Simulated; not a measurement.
`BCCCCl` + `B[SiH2]O` → `BO[SiH2]B` + `CCCCl`  (ligand exchange at a B–C bond)

Computed with an electronic-structure code on PBE0-D4/def2-TZVP structures; ΔE is electronic, products minus reactants. CCSD(T)/CBS adds triple-zeta CCSD(T) − MP2 to the extrapolated MP2 energy (def2 sets, frozen cores). DFT in def2-TZVPP. B3LYP here is the variant with VWN-RPA as its local correlation; programs differ in this. One conformer a species, not always the lowest.

```json
{"level": "PBE-D4", "ΔE (kcal/mol)": "-32.7", "difference from CCSD(T)/CBS": "1.2"}
{"level": "r2SCAN-D4", "ΔE (kcal/mol)": "-33.7", "difference from CCSD(T)/CBS": "0.2"}
{"level": "PBE0-D4", "ΔE (kcal/mol)": "-32.9", "difference from CCSD(T)/CBS": "1.0"}
{"level": "B3LYP-D4", "ΔE (kcal/mol)": "-35.1", "difference from CCSD(T)/CBS": "-1.2"}
{"level": "ωB97X-V", "ΔE (kcal/mol)": "-33.8", "difference from CCSD(T)/CBS": "0.1"}
{"level": "ωB97M-V", "ΔE (kcal/mol)": "-33.8", "difference from CCSD(T)/CBS": "0.1"}
{"level": "B2PLYP", "ΔE (kcal/mol)": "-35.2", "difference from CCSD(T)/CBS": "-1.3"}
{"level": "PBE", "ΔE (kcal/mol)": "-32.8", "difference from CCSD(T)/CBS": "1.1"}
{"level": "r2SCAN", "ΔE (kcal/mol)": "-33.7", "difference from CCSD(T)/CBS": "0.2"}
{"level": "PBE0", "ΔE (kcal/mol)": "-33.0", "difference from CCSD(T)/CBS": "0.9"}
{"level": "B3LYP", "ΔE (kcal/mol)": "-35.3", "difference from CCSD(T)/CBS": "-1.4"}
{"level": "HF/def2-TZVPP", "ΔE (kcal/mol)": "-36.7", "difference from CCSD(T)/CBS": "-2.8"}
{"level": "MP2/def2-TZVPP", "ΔE (kcal/mol)": "-34.3", "difference from CCSD(T)/CBS": "-0.4"}
{"level": "SCS-MP2/def2-TZVPP", "ΔE (kcal/mol)": "-35.0", "difference from CCSD(T)/CBS": "-1.1"}
{"level": "CCSD/def2-TZVPP", "ΔE (kcal/mol)": "-34.5", "difference from CCSD(T)/CBS": "-0.6"}
{"level": "CCSD(T)/def2-TZVPP", "ΔE (kcal/mol)": "-34.4", "difference from CCSD(T)/CBS": "-0.5"}
{"level": "HF/def2-QZVPP", "ΔE (kcal/mol)": "-36.9", "difference from CCSD(T)/CBS": "-3.0"}
{"level": "MP2/def2-QZVPP", "ΔE (kcal/mol)": "-34.1", "difference from CCSD(T)/CBS": "-0.2"}
{"level": "SCS-MP2/def2-QZVPP", "ΔE (kcal/mol)": "-34.8", "difference from CCSD(T)/CBS": "-0.9"}
{"level": "HF/CBS(def2)", "ΔE (kcal/mol)": "-36.9", "difference from CCSD(T)/CBS": "-3.0"}
{"level": "MP2/CBS(def2)", "ΔE (kcal/mol)": "-33.8", "difference from CCSD(T)/CBS": "0.1"}
{"level": "CCSD/CBS(def2)", "ΔE (kcal/mol)": "-34.0", "difference from CCSD(T)/CBS": "-0.1"}
{"level": "CCSD(T)/CBS", "ΔE (kcal/mol)": "-33.9", "difference from CCSD(T)/CBS": "0"}
```

Largest T1 diagnostic among the species: 0.013.

In def2-TZVPP, CCSD(T) changes the Hartree–Fock value by +2.3 kcal/mol (the triples alone add +0.1 kcal/mol) and MP2 changes it by +2.4 kcal/mol.

CCSD(T)/CBS has its own doubt, a few kJ/mol and more with outer-core shells, so smaller differences from it don't rank the levels.

Wall-clock times of runs on species here (8 to 13 atoms): PBE-D4/def2-TZVPP single point (4 runs), 1.9 to 3.8 s each; B3LYP-D4/def2-TZVPP single point (4 runs), 2.4 to 7 s each; wB97X-V/def2-TZVPP single point (4 runs), 5.5 to 12 s each; wB97M-V/def2-TZVPP single point (4 runs), 7.5 to 17 s each; PBE0-D4/def2-TZVP relaxation (4 runs), 19 to 33 s each; CCSD(T)/def2-TZVPP single point (4 runs), 22 s to 7.6 min each. They ran on 2 to 4 threads of Arm Neoverse V1 or Arm Neoverse V2. The hosts were shared, so the times are rough. The program was a development build.
